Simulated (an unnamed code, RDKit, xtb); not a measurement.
Species: 3-selanylpropan-1-ol, C₃H₈OSe, net charge 0, singlet state. SMILES: C(CC[SeH])O

Atoms: O1, C2, C3, C4, Se5, H6, H7, H8, H9, H10, H11, H12, H13. Bonds: O1-C2, O1-H6, C2-C3, C2-H7, C2-H8, C3-C4, C3-H9, C3-H10, C4-Se5, C4-H11, C4-H12, Se5-H13.

Optimised bond lengths (Å) and angles (degrees) at several levels: UFF with RDKit; GFN1-xTB with xtb; HF/def2-TZVP with the unnamed code; PBE/def2-TZVP with the unnamed code; r2SCAN/def2-TZVP with the unnamed code; B3LYP-D3(BJ)/def2-TZVP with the unnamed code; PBE0/def2-TZVP with the unnamed code.

| coordinate | UFF | GFN1-xTB | HF/def2-TZVP | PBE/def2-TZVP | r2SCAN/def2-TZVP | B3LYP-D3(BJ)/def2-TZVP | PBE0/def2-TZVP |
|---|---|---|---|---|---|---|---|
| O1-C2 | 1.400 | 1.415 | ___ | 1.430 | 1.423 | 1.424 | 1.412 |
| O1-H6 | 0.992 | 0.965 | ___ | 0.971 | 0.963 | 0.962 | 0.960 |
| C2-C3 | 1.528 | 1.530 | ___ | 1.524 | 1.518 | 1.520 | 1.514 |
| C2-H7 | 1.113 | 1.104 | ___ | 1.108 | 1.101 | 1.098 | 1.100 |
| C3-H9 | 1.112 | 1.094 | ___ | 1.102 | 1.095 | 1.092 | 1.094 |
| C3-H10 | 1.112 | 1.093 | ___ | 1.100 | 1.093 | 1.091 | 1.093 |
| C4-Se5 | 1.949 | 1.952 | ___ | 1.979 | 1.968 | 1.976 | 1.956 |
| C4-H12 | 1.111 | 1.090 | ___ | 1.098 | 1.091 | 1.089 | 1.091 |
| C2-O1-H6 | 106.1 | 110.1 | ___ | 108.0 | 108.2 | 108.9 | 108.7 |
| O1-C2-C3 | 109.5 | 107.7 | ___ | 107.8 | 107.6 | 107.9 | 108.0 |

Question: What belongs in the gaps?

Answer: 
- O1-C2, HF/def2-TZVP: 1.401
- O1-H6, HF/def2-TZVP: 0.941
- C2-C3, HF/def2-TZVP: 1.518
- C2-H7, HF/def2-TZVP: 1.089
- C3-H9, HF/def2-TZVP: 1.084
- C3-H10, HF/def2-TZVP: 1.083
- C4-Se5, HF/def2-TZVP: 1.958
- C4-H12, HF/def2-TZVP: 1.081
- C2-O1-H6, HF/def2-TZVP: 110.3
- O1-C2-C3, HF/def2-TZVP: 108.2
